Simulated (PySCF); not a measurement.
C4NiO4, multiplicity 1. Atoms are numbered in the order given.

```xyz
9

Ni     0.0000     0.0000     0.0000
O      1.7145     1.7145    -1.7145
C      1.0483     1.0483    -1.0483
O     -1.7145     1.7145     1.7145
C     -1.0483     1.0483     1.0483
O     -1.7145    -1.7145    -1.7145
C     -1.0483    -1.0483    -1.0483
O      1.7145    -1.7145     1.7145
C      1.0483    -1.0483     1.0483
```

Geometry optimised at PBE-D3(BJ)/def2-SVP. The multiplicity is an assumed one; other spin states were not compared. The isomer is the one that the SMILES or the coordinates give; other isomers of the formula were not compared.

These are PBE0/def2-TZVP (PySCF) values and carry that method's errors.

ESP charges are fitted to the potential on shells at 1.4 to 2.0 van der Waals radii. Atomic charges (e):

```csv
atom,ESP fit,Löwdin,meta-Löwdin,IAO,Mulliken
Ni1,-0.90,-0.41,0.57,0.60,0.30
O2,-0.21,0.26,-0.20,-0.22,-0.05
C3,0.44,-0.16,0.06,0.07,-0.02
O4,-0.21,0.26,-0.20,-0.22,-0.05
C5,0.44,-0.16,0.06,0.07,-0.02
O6,-0.21,0.26,-0.20,-0.22,-0.05
C7,0.44,-0.16,0.06,0.07,-0.02
O8,-0.21,0.26,-0.20,-0.22,-0.05
C9,0.44,-0.16,0.06,0.07,-0.02
```
